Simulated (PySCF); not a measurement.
Heavy-atom effects in [WO3F]- ([O]=[W-](=[O])(=[O])[F], [FO3W]-)

Geometry (Å), atoms numbered from 1 in this order:
```xyz
5

W     0.0265    0.0004   -0.0004
O    -0.0220   -0.1082    1.7382
O     1.6846    0.1410   -0.5170
O    -0.8506    1.4176   -0.5082
F    -0.7637   -1.5612   -0.7748
```

Total charge -1.

[PySCF 2.14 with density-fitted X2C routines: GIAO shieldings; PBE0/pcJ-1 (dyall-v2z on W), isolated molecule, Gaussian nuclear model, structure from PBE0-D3(BJ)/def2-SVP]

Equivalent atoms are averaged.

Isotropic shieldings, without relativity:
```
   atoms  σ (ppm)
      W1      671
      F5    269.9
O2/O3/O4   -464.5
```

Q: How do these values change with scalar relativity and with spin–orbit coupling?

A: 
| atoms | place against the nearest atom past Zn | scalar change | spin change | σ, full (ppm) |
| --- | --- | --- | --- | --- |
| W1 | itself | +688 | +3256 | 4616 |
| F5 | bonded | +14.4 | +7.3 | 291.5 |
| O2/O3/O4 | bonded | +123.2 | +1.2 | -340.1 |

Scalar change: spin-free X2C less non-relativistic. Spin change: spin–orbit X2C less spin-free X2C; at a heavy nucleus it also holds the spin-dependent field terms, which shield all compounds of the element alike (a few ppm at F already).

Q: How much does spin–orbit coupling lower the total energy, and what happens to the HOMO–LUMO gap?

A: With screened-nuclear spin–orbit coupling the energy falls by 325.4 eV, nearly all of it in the cores of the heavy atoms; the gap goes from 7.50 to 7.36 eV.

Time and hardware: 3 timed runs behind this (PBE0/pcJ-1 W:dyall-v2z NMR shielding; inputs of 5 atoms) took 87 s to 7.8 min of wall time each, on one thread of Arm Neoverse V1. The hosts were shared with other jobs, which can slow a run.
